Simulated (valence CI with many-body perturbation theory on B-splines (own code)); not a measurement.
E1 line list for Th⁵⁷⁺

Method: relativistic CI+MBPT: five valence electrons over a frozen Dirac-Fock core [Ar] 3d10, a basis of 11 s, 11 p, 10 d, 8 f, 5 g, 2 h functions for each j, with the one-electron correlation potential Σ1 (screened to all orders), the two-electron term Σ2, the three-electron term Σ3, Breit, model QED; selected single and double excitations, second order for the rest, scaled by the run's own slope (own B-spline code, finite nucleus).

The last digits are not significant, and no measured levels were compared; by estimate large intervals hold to a few tenths of a per cent, small ones and those within an open d or f shell to about a per cent. Among the levels kept, up to 2000 cm⁻¹ of a level comes from second order outside the variational space, and about a tenth of that is noise between levels of different J, which matters for small intervals.

Lines 101 to 150 of 577 in falling wavelength, among levels below 74.558 Ry, chosen from the strongest by gf and those to the six lowest levels. Wavelengths and rates use the calculated energies. Electric multipoles are in the length gauge, E1 and E2 with the static RPA response of the core. Weak lines are less certain than strong ones. Lines between different terms over intervals too small for the method are left out, as are lines whose strength nearly cancels. The highest levels of a list are the least certain.

Levels are named by their leading jj configuration (3d3/2^4 stands for four electrons in 3d with j = 3/2), which in mixed levels can hold well under half, so a name can repeat and another be missing. Letters in brackets count levels of one name in rising energy.

```tsv
λ vac (Å)	Upper	Lower	A (s⁻¹)	S (a.u.) with core polarisation	S without
58.88	(4s^2 4p1/2 4d3/2 4f7/2) J=11/2	(4s^2 4p1/2 4p3/2 4f7/2) J=11/2	3.10e+10	3.75e-02	3.92e-02
58.62	(4s^2 4p1/2 4p3/2 4d3/2) J=7/2	(4s^2 4p1/2 4p3/2^2) J=5/2	4.48e+09	3.56e-03	3.73e-03
58.42	(4s^2 4p1/2 4p3/2 4d3/2) J=3/2 [a]	(4s^2 4p1/2 4p3/2^2) J=3/2	1.35e+10	5.32e-03	5.56e-03
58.40	(4s^2 4p1/2 4p3/2 4d3/2) J=1/2 [a]	(4s^2 4p1/2 4p3/2^2) J=3/2	1.62e+10	3.19e-03	3.34e-03
58.33	(4s^2 4p1/2^2 4d3/2) J=3/2	(4s^2 4p1/2^2 4p3/2) J=3/2	3.98e+10	1.56e-02	1.63e-02
57.70	(4s 4p1/2^2 4d3/2 4d5/2) J=7/2 [b]	(4s 4p1/2^2 4p3/2 4d5/2) J=7/2 [a]	3.32e+10	2.52e-02	2.64e-02
57.35	(4s^2 4p1/2 4d3/2 4d5/2) J=9/2	(4s^2 4p1/2 4p3/2 4d5/2) J=9/2	3.91e+10	3.65e-02	3.81e-02
55.52	(4s^2 4p1/2 4d3/2 4f5/2) J=9/2	(4s^2 4p1/2 4d3/2 4d5/2) J=9/2	3.32e+10	2.81e-02	2.93e-02
55.22	(4s^2 4p1/2 4p3/2 4d3/2) J=3/2 [b]	(4s^2 4p1/2 4p3/2^2) J=1/2	4.99e+09	1.66e-03	1.74e-03
54.94	(4s^2 4p1/2 4p3/2 4d3/2) J=1/2 [b]	(4s^2 4p1/2 4p3/2^2) J=1/2	1.40e+09	2.28e-04	2.35e-04
54.44	(4s 4p1/2^2 4d3/2 4d5/2) J=9/2	(4s 4p1/2^2 4p3/2 4d5/2) J=9/2	5.93e+10	4.72e-02	4.94e-02
53.67	(4s^2 4p1/2 4p3/2 4d3/2) J=5/2 [b]	(4s^2 4p1/2 4p3/2^2) J=5/2	5.40e+09	2.47e-03	2.59e-03
53.08	(4s^2 4p1/2^2 4f5/2) J=5/2	(4s^2 4p1/2^2 4d5/2) J=5/2	1.65e+10	7.30e-03	7.61e-03
53.05	(4s^2 4p1/2 4p3/2 4d3/2) J=3/2 [b]	(4s^2 4p1/2 4p3/2^2) J=5/2	4.71e+09	1.39e-03	1.43e-03
52.08	(4s^2 4p1/2 4p3/2 4d3/2) J=5/2 [b]	(4s^2 4p1/2 4p3/2^2) J=3/2	8.53e+08	3.57e-04	3.72e-04
51.50	(4s^2 4p1/2 4p3/2 4d3/2) J=3/2 [b]	(4s^2 4p1/2 4p3/2^2) J=3/2	1.38e+09	3.73e-04	3.86e-04
51.30	(4s^2 4p1/2 4p3/2 4f7/2) J=5/2 [a]	(4s^2 4p1/2 4p3/2 4d5/2) J=5/2 [b]	4.57e+10	1.83e-02	1.90e-02
51.26	(4s^2 4p1/2 4p3/2 4d3/2) J=1/2 [b]	(4s^2 4p1/2 4p3/2^2) J=3/2	3.16e+10	4.20e-03	4.39e-03
51.24	(4s^2 4p1/2 4p3/2 4f7/2) J=7/2 [b]	(4s^2 4p1/2 4p3/2 4d5/2) J=7/2 [b]	4.74e+10	2.52e-02	2.62e-02
51.13	(4s 4p1/2^2 4p3/2 4f7/2) J=7/2 [b]	(4s 4p1/2^2 4p3/2 4d5/2) J=5/2 [b]	3.42e+10	1.80e-02	1.87e-02
50.74	(4s 4p1/2^2 4p3/2 4f7/2) J=3/2	(4s 4p1/2^2 4p3/2 4d5/2) J=1/2	1.33e+11	3.44e-02	3.57e-02
50.46	(4s 4p1/2^2 4p3/2 4f7/2) J=7/2 [a]	(4s 4p1/2^2 4p3/2 4d5/2) J=7/2 [a]	6.05e+10	3.07e-02	3.19e-02
50.41	(4s^2 4p1/2 4p3/2 4f7/2) J=3/2	(4s^2 4p1/2 4p3/2 4d5/2) J=1/2	8.78e+10	2.22e-02	2.31e-02
50.17	(4s^2 4p1/2 4p3/2 4f7/2) J=5/2 [b]	(4s^2 4p1/2 4p3/2 4d5/2) J=3/2 [b]	1.12e+11	4.19e-02	4.35e-02
50.02	(4s 4p1/2^2 4p3/2 4f7/2) J=9/2 [a]	(4s 4p1/2^2 4p3/2 4d5/2) J=7/2 [a]	3.42e+10	2.11e-02	2.19e-02
49.52	(4s 4p1/2^2 4p3/2 4f7/2) J=5/2 [b]	(4s 4p1/2^2 4p3/2 4d5/2) J=3/2 [b]	6.23e+10	2.24e-02	2.33e-02
49.47	(4s^2 4p1/2 4d3/2 4f7/2) J=9/2	(4s^2 4p1/2 4d3/2 4d5/2) J=9/2	4.65e+10	2.78e-02	2.90e-02
49.14	(4s 4p1/2^2 4p3/2 4f7/2) J=5/2 [a]	(4s 4p1/2^2 4p3/2 4d5/2) J=3/2 [a]	1.81e+11	6.36e-02	6.62e-02
49.08	(4s^2 4p1/2 4d3/2 4f7/2) J=5/2	(4s^2 4p1/2 4d3/2 4d5/2) J=3/2 [a]	1.97e+11	6.88e-02	7.17e-02
49.08	(4s 4p1/2^2 4p3/2 4f7/2) J=7/2 [a]	(4s 4p1/2^2 4p3/2 4d5/2) J=5/2 [a]	1.59e+11	7.44e-02	7.74e-02
49.00	(4s^2 4p1/2 4d3/2 4f7/2) J=7/2	(4s^2 4p1/2 4d3/2 4d5/2) J=5/2	1.76e+11	8.18e-02	8.52e-02
48.90	(4s^2 4p1/2^2 4f7/2) J=7/2	(4s^2 4p1/2^2 4d5/2) J=5/2	3.28e+11	1.51e-01	1.57e-01
48.74	(4s^2 4p1/2 4d3/2 4f7/2) J=9/2	(4s^2 4p1/2 4d3/2 4d5/2) J=7/2 [a]	2.43e+11	1.39e-01	1.44e-01
48.57	(4s 4p1/2^2 4p3/2 4f7/2) J=7/2 [b]	(4s 4p1/2^2 4p3/2 4d5/2) J=7/2 [b]	8.17e+10	3.70e-02	3.85e-02
48.56	(4s^2 4p1/2 4d3/2 4f7/2) J=7/2	(4s^2 4p1/2 4d3/2 4d5/2) J=7/2 [a]	1.14e+11	5.14e-02	5.36e-02
48.42	(4s^2 4p1/2 4d3/2 4f7/2) J=11/2	(4s^2 4p1/2 4d3/2 4d5/2) J=9/2	2.22e+11	1.49e-01	1.55e-01
48.35	(4s^2 4p1/2 4d3/2 4f7/2) J=5/2	(4s^2 4p1/2 4d3/2 4d5/2) J=5/2	1.39e+11	4.66e-02	4.86e-02
48.29	(4s 4p1/2^2 4p3/2 4f7/2) J=9/2 [b]	(4s 4p1/2^2 4p3/2 4d5/2) J=7/2 [b]	1.78e+11	9.91e-02	1.03e-01
48.25	(4s^2 4p1/2 4p3/2 4f7/2) J=7/2 [b]	(4s^2 4p1/2 4p3/2 4d5/2) J=5/2 [a]	2.58e+11	1.14e-01	1.19e-01
48.23	(4s^2 4p1/2 4d3/2 4f5/2) J=7/2 [b]	(4s^2 4p1/2 4d3/2 4d5/2) J=5/2	4.36e+10	1.93e-02	2.02e-02
48.09	(4s^2 4p1/2 4p3/2 4f7/2) J=5/2 [a]	(4s^2 4p1/2 4p3/2 4d5/2) J=3/2 [a]	3.48e+11	1.14e-01	1.19e-01
47.95	(4s 4p1/2^2 4p3/2 4f7/2) J=3/2	(4s 4p1/2^2 4p3/2 4d5/2) J=3/2 [a]	2.12e+11	4.62e-02	4.82e-02
47.94	(4s^2 4p1/2 4p3/2 4f7/2) J=7/2 [a]	(4s^2 4p1/2 4p3/2 4d5/2) J=7/2 [a]	6.00e+10	2.61e-02	2.72e-02
47.66	(4s^2 4p1/2 4p3/2 4d5/2) J=3/2 [a]	(4s^2 4p1/2 4p3/2^2) J=1/2	4.11e+09	8.79e-04	9.17e-04
47.63	(4s 4p1/2^2 4p3/2 4f7/2) J=5/2 [a]	(4s 4p1/2^2 4p3/2 4d5/2) J=5/2 [a]	1.41e+11	4.52e-02	4.71e-02
47.59	(4s^2 4p1/2 4p3/2 4d5/2) J=7/2 [a]	(4s^2 4p1/2 4p3/2^2) J=5/2	1.74e+09	7.42e-04	7.75e-04
47.50	(4s 4p1/2^2 4p3/2 4f5/2) J=7/2 [b]	(4s 4p1/2^2 4p3/2 4d5/2) J=5/2 [a]	5.57e+10	2.36e-02	2.45e-02
47.38	(4s^2 4p1/2 4p3/2 4f7/2) J=11/2	(4s^2 4p1/2 4p3/2 4d5/2) J=9/2	3.96e+11	2.50e-01	2.60e-01
47.33	(4s^2 4p1/2 4p3/2 4f7/2) J=9/2 [b]	(4s^2 4p1/2 4p3/2 4d5/2) J=9/2	1.67e+11	8.72e-02	9.10e-02
47.31	(4s 4p1/2^2 4d3/2 4d5/2) J=7/2 [b]	(4s 4p1/2^2 4p3/2 4d3/2) J=5/2 [b]	1.45e+11	6.05e-02	6.32e-02
```

Time and hardware: the run behind this needed 5.2 min on one thread of Arm Neoverse V1. The host was shared with other jobs, which can slow a run.
